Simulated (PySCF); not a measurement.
Delta-SCF ions had no search for a lower state. Excitations are Tamm–Dancoff values on a coarser integration grid. The basis has no diffuse functions, so Rydberg states are missing or too high.

Cartesian coordinates (Å):
```xyz
16

C      2.7981     1.1210    -0.2894
C      3.1815    -0.0554     0.2990
S      1.8305    -1.0416     0.6857
C      0.7130     0.1254     0.0549
C     -0.7130    -0.1254     0.0842
C     -1.3898    -1.2259     0.5687
C     -2.7981    -1.1210     0.4285
C     -3.1815     0.0554    -0.1599
S     -1.8305     1.0416    -0.5466
C      1.3898     1.2259    -0.4296
H      3.5027     1.8882    -0.6123
H      4.1891    -0.3992     0.5282
H     -0.8817    -2.0838     1.0124
H     -3.5027    -1.8882     0.7514
H     -4.1891     0.3992    -0.3891
H      0.8817     2.0838    -0.8733
```
Charge 0, multiplicity 1.

Task: What vertical electron affinity (Delta-SCF), T1 excitation (TDA), vertical ionisation energy (Delta-SCF), HOMO and S1 excitation (TDA) does ωB97X-D3(BJ)/def2-TZVP // PBE0-D3(BJ)/def2-SVP run with PySCF give?

Result: 
| Property | Result |
|---|---|
| vertical electron affinity (Delta-SCF) | -0.20 eV |
| T1 excitation (TDA) | 2.79 eV |
| vertical ionisation energy (Delta-SCF) | 7.70 eV |
| HOMO | -8.01 eV |
| S1 excitation (TDA) | 4.44 eV |
